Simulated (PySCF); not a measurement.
## The 7-electron isoelectronic series, non-relativistic

Calculated with PySCF 2.14 from differences of total energies of unrestricted determinants, without spin-orbit coupling. Each ion has its own even-tempered basis scaled to its charge (18s11p6d5f5g for the first); frozen: nothing. Ionisation energies in eV, correlation energies of the ion in mhartree.

```
  ion      configuration      UHF      LDA      PBE     PBE0   r2SCAN  MP2 (all electrons)  E_corr MP2  NIST (with spin-orbit, Breit and QED)
 Si⁷⁺  [He] 2s2 2p3 (4S)   303.83   304.26   303.93   304.17   304.74               304.37      -189.4                      303.59 ± 0.05 (s)
Ti¹⁵⁺  [He] 2s2 2p3 (4S)   1045.2   1044.6   1044.5   1045.0   1046.1               1045.5      -200.6                       1042.5 ± 0.8 (s)
Zn²³⁺  [He] 2s2 2p3 (4S)   2222.3   2220.6   2220.7   2221.4   2223.0               2222.3      -205.4                           2214 ± 8 (s)
Kr²⁹⁺  [He] 2s2 2p3 (4S)   3391.0   3388.3   3388.7   3389.6   3391.6               3390.6      -207.9                          3380 ± 30 (s)
Ru³⁷⁺  [He] 2s2 2p3 (4S)   5330.1   5326.3   5327.0   5328.1   5330.6               5329.5      -210.3                          5330 ± 40 (s)
Te⁴⁵⁺  [He] 2s2 2p3 (4S)   7704.7   7699.6   7700.7   7702.0   7705.1               7703.7      -211.1                           7714 ± 4 (t)
Nd⁵³⁺  [He] 2s2 2p3 (4S)  10514.7  10508.4  10509.8  10511.3  10515.0              10513.4      -212.0                          10555 ± 5 (t)
Er⁶¹⁺  [He] 2s2 2p3 (4S)  13760.1  13752.5  13754.3  13756.1  13760.2              13758.4      -213.4                         13855 ± 12 (t)
Os⁶⁹⁺  [He] 2s2 2p3 (4S)  17440.9  17431.9  17434.2  17436.2  17440.8              17438.8      -214.0                         17620 ± 50 (t)
Pb⁷⁵⁺  [He] 2s2 2p3 (4S)  20487.2  20477.3  20479.8  20482.0  20487.0              20484.9      -214.5                        20750 ± 100 (t)
Th⁸³⁺  [He] 2s2 2p3 (4S)  24929.9  24918.7  24921.6  24924.0  24929.6              24927.2      -214.9                        25360 ± 190 (t)
Cm⁸⁹⁺  [He] 2s2 2p3 (4S)  28547.7  28535.4  28538.7  28541.3  28547.2              28544.7      -215.2                        29100 ± 300 (t)
Rf⁹⁷⁺  [He] 2s2 2p3 (4S)  33752.3  33738.8  33742.4  33745.2  33751.7              33749.0      -215.5                        34600 ± 400 (t)
```

Each ion has its own basis, which adds noise of up to about 0.1 % along the series.

NIST values marked (s) are semi-empirical, (t) theoretical. Open shells are high-spin determinants of the terms that Hund's rules give; for the heavier ions, far from LS coupling, these are not the ground levels.

All relativistic terms are absent from the calculated values; where these lie close to NIST, scalar and spin-orbit shifts of opposite sign can cancel.
